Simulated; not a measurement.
Values are calculated unless marked as measured or tabulated.
The seaborgium ion Sg13+, 93 electrons, occupied as [Xe] 4f14 5d10 5f7 6s1.5 6p6 6f0.5 (fractional occupations, a model configuration). Code: a radial shooting solver on a logarithmic mesh with Libxc functionals. Model: scalar-relativistic Kohn-Sham, LDA (Slater exchange, Perdew-Zunger correlation), spin-polarised, spherical densities, finite nucleus; open shells are filled with parallel spins first (spin-orbit coupling, left out, can overturn this in heavy ions); Fermi nuclear charge, rms radius 5.97 fm (estimated from 0.836 A^(1/3) + 0.57 fm).

Unscreened Slater integrals over Kohn-Sham orbitals (eV). They are taken over the spin-up orbitals. Empty in this configuration: 6d.

| integral | value |
|---|---|
| F0(6f,6f) | 14.685 |
| F2(6f,6f) | 7.9064 |
| F4(6f,6f) | 5.4751 |
| F6(6f,6f) | 4.1663 |
| F0(6f,6p) | 16.849 |
| F2(6f,6p) | 7.5706 |
| G2(6f,6p) | 4.7341 |
| G4(6f,6p) | 3.3982 |
| F0(6f,5f) | 18.282 |
| F2(6f,5f) | 5.4527 |
| F4(6f,5f) | 2.7035 |
| F6(6f,5f) | 1.7287 |
| G0(6f,5f) | 1.3228 |
| G2(6f,5f) | 1.6992 |
| G4(6f,5f) | 1.4471 |
| G6(6f,5f) | 1.1937 |
| F0(6f,6s) | 17.399 |
| G3(6f,6s) | 2.0857 |
| F0(6f,6d) | 16.085 |
| F2(6f,6d) | 8.1692 |
| F4(6f,6d) | 5.4330 |
| G1(6f,6d) | 9.0787 |
| G3(6f,6d) | 5.8411 |
| G5(6f,6d) | 4.3084 |
| F0(6p,6p) | 21.518 |
| F2(6p,6p) | 11.865 |
| F0(6p,5f) | 24.771 |
| F2(6p,5f) | 10.545 |
| G2(6p,5f) | 4.8237 |
| G4(6p,5f) | 3.9979 |
| F0(6p,6s) | 22.965 |
| G1(6p,6s) | 14.205 |
| F0(6p,6d) | 19.630 |
| F2(6p,6d) | 10.401 |
| G1(6p,6d) | 12.210 |
| G3(6p,6d) | 7.8759 |
| F0(5f,5f) | 32.710 |
| F2(5f,5f) | 16.926 |
| F4(5f,5f) | 11.396 |
| F6(5f,5f) | 8.5148 |
| F0(5f,6s) | 27.625 |
| G3(5f,6s) | 7.0530 |
| F0(5f,6d) | 21.820 |
| F2(5f,6d) | 8.0245 |
| F4(5f,6d) | 4.3781 |
| G1(5f,6d) | 2.6838 |
| G3(5f,6d) | 2.6269 |
| G5(5f,6d) | 2.2035 |
| F0(6s,6s) | 24.976 |
| F0(6s,6d) | 20.580 |
| G2(6s,6d) | 6.9038 |
| F0(6d,6d) | 18.294 |
| F2(6d,6d) | 10.023 |
| F4(6d,6d) | 6.9756 |

Derived for the open shells (J is the average intra-shell exchange parameter used in DFT+U). 5f: F4/F2 = 0.673, F6/F2 = 0.503, J = (286 F2 + 195 F4 + 250 F6)/6435 = 1.428 eV. 6f: F4/F2 = 0.692, F6/F2 = 0.527, J = (286 F2 + 195 F4 + 250 F6)/6435 = 0.6792 eV.

The calculation behind this took 0.34 s on one thread (processor not recorded).
